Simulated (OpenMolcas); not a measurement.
## Rn5+: terms and fine structure

```
Program             : OpenMolcas
Method              : MS-RASPT2, IPEA 0.25 Eh, imaginary shift 0.1 Eh (closed shells correlated: 5d)
Basis               : ANO-RCC-VTZP [8s7p5d3f2g]
Scalar Hamiltonian  : DKH2, point nucleus
Active space        : 3 electrons in 9 orbitals (RAS2 6s 6p; RAS3 6d, at most 2 electrons)
State averaging     : 2S+1 = 4 odd, 1 root; 2S+1 = 2 odd, 11 roots; 2S+1 = 4 even, 3 roots; 2S+1 = 2 even, 9 roots
Spin-orbit coupling : state interaction with AMFI integrals over the reference wave functions, term energies averaged over their components
```

Spin-free terms above the lowest, with the occupations of the reference:

| Configuration | Term | E (cm-1) | Occupations |
| --- | --- | --- | --- |
| 6s2 6p | 2P* | 0.0 | 6s 1.97 6p 1.02 6d 0.01 |
| 6s 6p2 | 4P | 121200 | 6s 1.00 6p 2.00 6d 0.01 |
| 6s 6p2 | 2D | 139040 | 6s 1.21 6p 1.56 6d 0.23 |

With spin-orbit coupling, above the lowest level:

```tsv
Configuration	Term	J	E (cm-1)	Term weight %	Second
6s2 6p	2P*	1/2	0.0	100	
6s2 6p	2P*	3/2	38030	100	
6s 6p2	4P	1/2	110470	80	16 2S
6s 6p2	4P	3/2	135670	96	3 2D
6s 6p2	4P	5/2	146270	59	41 2D
6s 6p2	2D	3/2	158400	85	14 2P
```

Spin-orbit coupling puts the lowest level 25370 cm-1 below the lowest spin-free term.

CASPT2 does not keep the components of a term degenerate, so their means are used; among the terms shown or strongly mixed into the levels shown the widest spread is 100 cm-1 (6s 6p2 2D). The run also gave levels led by 6s 6p 6d, which use shells meant for correlation; these and all levels above them are left out. Spin-orbit splittings of 6p shells tend to come out small when the coupling is added on scalar orbitals. Some terms mix strongly with configurations of 6d, whose occupation reaches 0.23 (6s 6p2 2D). Only configurations of the active space appear. The first state left out of the spin-orbit step lies near 200000 cm-1 above the lowest spin-free state of the reference (among the parities and spins computed), and the list stops at four fifths of that energy or lower.

The term weight is that of the spin-free term in the level, not the purity of its configuration. * marks odd parity.

Timing: the OpenMolcas run behind this needed 17 s (wall time) on one thread (processor not recorded).
